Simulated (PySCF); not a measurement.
Series: H-ended boron nitride flakes. Gas-phase values, no solvent. Each species was relaxed from one start; no search for lower structures was made at this level. Strings in code marks are SMILES.

The numbers are results of CAM-B3LYP-D3(BJ)/def2-SVP // PBE0-D3(BJ)/def2-SVP in PySCF, not measurements. Delta-SCF ions had no search for a lower state. Excitations are Tamm–Dancoff values on a coarser integration grid. The basis has no diffuse functions, so Rydberg states are missing or too high.

```csv
species,S1 excitation (TDA) (eV),S1 oscillator strength,vertical ionisation energy (Delta-SCF) (eV)
boron nitride flake of 2 rings (naphthalene shape) `B1NBN2BNBNB2N1`,6.73,0.006,9.42
boron nitride flake of 4 rings (pyrene shape) `B1NB2NBN3BNBN4BNB(N1)N2B34`,6.58,0.001,9.05
boron nitride flake of 7 rings (coronene shape) `B1NB2NBN3BNB4NBN5BNB6NBN1B1N2B3N4B5N61`,6.48,0.000,8.95
```
